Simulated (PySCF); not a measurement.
Br3Ge, charge +1, singlet, geometry from GFN2-xTB (a state made from the parent by changing its charge); PySCF with HF/STO-3G.

Here is a job for PySCF.
```python
from pyscf import gto, scf

mol = gto.M(
    atom='''
Br    2.15381486   -0.76656861    0.03488864
Ge    0.00000000    0.00000000    0.00000000
Br   -1.74104207   -1.48206826   -0.00304627
Br   -0.41277279    2.24863687   -0.03184237
''',
    basis='sto-3g',
    charge=1,
    verbose=4,
    symmetry=True,
)

mf = scf.RHF(mol)
mf.irrep_nelec = {'A1': 58, 'A2': 12, 'B1': 40, 'B2': 26}
mf.kernel()
mf.analyze()
```

Output, abridged:

```
PySCF version 2.14.0

[INPUT] verbose = 4
[INPUT] num. atoms = 4
[INPUT] num. electrons = 136
[INPUT] charge = 1
[INPUT] spin (= nelec alpha-beta = 2S) = 0
[INPUT] symmetry True subgroup None
[INPUT] Mole.unit = angstrom
[INPUT] Symbol           X                Y                Z      unit          X                Y                Z       unit  Magmom
[...]
nuclear repulsion = 1268.71296700256
point group symmetry = D3h, use subgroup C2v
symmetry origin: [ 1.55593300e-16  0.00000000e+00 -3.24152708e-18]
symmetry axis x: [ 0.33540347  0.94204652 -0.00727135]
symmetry axis y: [-0.01193683  0.01196753  0.99985713]
symmetry axis z: [ 0.94199895 -0.33526876  0.015259  ]
num. orbitals of irrep A1 = 31
num. orbitals of irrep A2 = 7
num. orbitals of irrep B1 = 21
num. orbitals of irrep B2 = 13
number of shells = 32
number of NR pGTOs = 216
number of NR cGTOs = 72
basis = sto-3g
ecp = {}

******** <class 'pyscf.scf.hf_symm.SymAdaptedRHF'> ********
method = SymAdaptedRHF
initial guess = minao
damping factor = 0
level_shift factor = 0
DIIS = <class 'pyscf.scf.diis.CDIIS'>
diis_start_cycle = 1
diis_space = 8
diis_damp = 0
SCF conv_tol = 1e-09
SCF conv_tol_grad = None
SCF max_cycles = 50
direct_scf = True
direct_scf_tol = 1e-13
Freeze 136 electrons in irreps ['A1', 'A2', 'B1', 'B2']
    0 free electrons in irreps
Set gradient conv threshold to 3.16228e-05
Initial guess from minao.
init E= -9671.79052552164
HOMO (B2) = -0.535968340499721  LUMO (A2) = -0.89141409798876  gap/eV = -9.67217

WARN: A1 LUMO -0.597805137564886 < system HOMO -0.535968340499721

WARN: A2 LUMO -0.89141409798876 < system HOMO -0.535968340499721

WARN: B1 HOMO -0.883869541115958 > system LUMO -0.89141409798876

cycle= 1 E= -9685.07065392041  delta_E= -13.3  |g|= 0.393  |ddm|= 3.69
HOMO (B2) = -0.243600778443103  LUMO (A2) = -0.450119796583845  gap/eV = -5.61967

WARN: A2 LUMO -0.450119796583845 < system HOMO -0.243600778443103

WARN: B1 HOMO -0.398679899772514 > system LUMO -0.450119796583845

cycle= 2 E= -9685.13958072156  delta_E= -0.0689  |g|= 0.0471  |ddm|= 0.859
HOMO (B2) = -0.285268371212932  LUMO (A2) = -0.409298355044489  gap/eV = -3.37503

WARN: A2 LUMO -0.409298355044489 < system HOMO -0.285268371212932

cycle= 3 E= -9685.14141054035  delta_E= -0.00183  |g|= 0.0141  |ddm|= 0.143
HOMO (B2) = -0.282073991113216  LUMO (A2) = -0.405458866410549  gap/eV = -3.35747

WARN: A2 LUMO -0.405458866410549 < system HOMO -0.282073991113216

cycle= 4 E= -9685.14161327757  delta_E= -0.000203  |g|= 0.00357  |ddm|= 0.0531
HOMO (B2) = -0.283170497207848  LUMO (A2) = -0.405825253090332  gap/eV = -3.33761

WARN: A2 LUMO -0.405825253090332 < system HOMO -0.283170497207848

cycle= 5 E= -9685.14162767069  delta_E= -1.44e-05  |g|= 0.000906  |ddm|= 0.0154
HOMO (B2) = -0.28300790331172  LUMO (A2) = -0.4058378175783  gap/eV = -3.34237

WARN: A2 LUMO -0.4058378175783 < system HOMO -0.28300790331172

cycle= 6 E= -9685.14162893864  delta_E= -1.27e-06  |g|= 0.000252  |ddm|= 0.00449
HOMO (B2) = -0.283012995568228  LUMO (A2) = -0.405837704258791  gap/eV = -3.34223

WARN: A2 LUMO -0.405837704258791 < system HOMO -0.283012995568228

cycle= 7 E= -9685.14162906348  delta_E= -1.25e-07  |g|= 5.05e-05  |ddm|= 0.00157
HOMO (B2) = -0.283011094049008  LUMO (A2) = -0.405835507110069  gap/eV = -3.34222

WARN: A2 LUMO -0.405835507110069 < system HOMO -0.283011094049008

cycle= 8 E= -9685.14162906857  delta_E= -5.09e-09  |g|= 1.02e-05  |ddm|= 0.00031
HOMO (B2) = -0.283009546706139  LUMO (A2) = -0.405838131779251  gap/eV = -3.34234

WARN: A2 LUMO -0.405838131779251 < system HOMO -0.283009546706139

cycle= 9 E= -9685.14162906876  delta_E= -1.91e-10  |g|= 2.23e-06  |ddm|= 5.94e-05
HOMO (B2) = -0.283009340527825  LUMO (A2) = -0.405837897372151  gap/eV = -3.34234

WARN: A2 LUMO -0.405837897372151 < system HOMO -0.283009340527825

Extra cycle  E= -9685.14162906879  delta_E= -2.36e-11  |g|= 1.05e-06  |ddm|= 6.37e-06
converged SCF energy = -9685.14162906879
**** SCF Summaries ****
Total Energy =                       -9685.141629068786642
Nuclear Repulsion Energy =            1268.712967002555388
One-electron Energy =               -16065.962803005899332
Two-electron Energy =                 5112.108206934558439
Two-electron Coulomb Energy =         5462.079399123615985
DFT Exchange-Correlation Energy =     -349.971192189057547
HOMO-LUMO gap [eV] =                    -3.342335274570468
Wave-function symmetry = A1
occupancy for each irrep:     A1   A2   B1   B2
                              29    6   20   13
**** MO energy ****
[...]
 ** Mulliken pop on meta-lowdin orthogonal AOs  **
 ** Mulliken pop  **
 ** Mulliken atomic charges  **
charge of    0Br =      0.03507
charge of    1Ge =     -0.16660
charge of    2Br =      0.56577
charge of    3Br =      0.56577

WARN: System has nonzero charge 1; the dipole moment is origin-dependent.
Location of origin: [0. 0. 0.]

Dipole moment(X, Y, Z, Debye): -6.20578,  2.20871, -0.10052
```
